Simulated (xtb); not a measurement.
Input for xtb:
```
$ xtb mol.xyz --gfn 0 --uhf 1 --gbsa acetonitrile --json

# file mol.xyz
17

C      2.06786214     1.74813003    -0.40400846
C      0.94744866     1.17771277    -0.10424235
Si    -0.26267662    -0.19972994     0.05641011
C     -0.70919004    -0.37488162     1.90150174
C     -1.80525477     0.25556010    -0.96722848
C      0.42809799    -1.87456898    -0.57640950
H      2.24392170     2.80739708    -0.24657127
H      2.92197778     1.22572443    -0.83410363
H     -1.43197317    -1.17002222     2.05988663
H     -1.13933223     0.54240514     2.29074624
H      0.16790572    -0.60475005     2.49848666
H     -2.25043938     1.18136668    -0.61700064
H     -1.55643430     0.38754955    -2.01566091
H     -2.56445753    -0.51865903    -0.90469755
H      1.31483648    -2.16476627    -0.02132360
H     -0.30374718    -2.67051690    -0.47201190
H      0.70143109    -1.81122300    -1.62516930
```

Task: Give the partial charges in atom order at the level xtb with GFN0-xTB with GBSA(acetonitrile).

Result: C1 -0.24, C2 -0.33, Si3 0.71, C4 -0.79, C5 -0.79, C6 -0.79, H7 0.14, H8 0.13, H9 0.21, H10 0.22, H11 0.22, H12 0.22, H13 0.22, H14 0.21, H15 0.22, H16 0.22, H17 0.22

Task: What total energy does GFN0-xTB with GBSA(acetonitrile) give?

Result: -18.384704 Ha
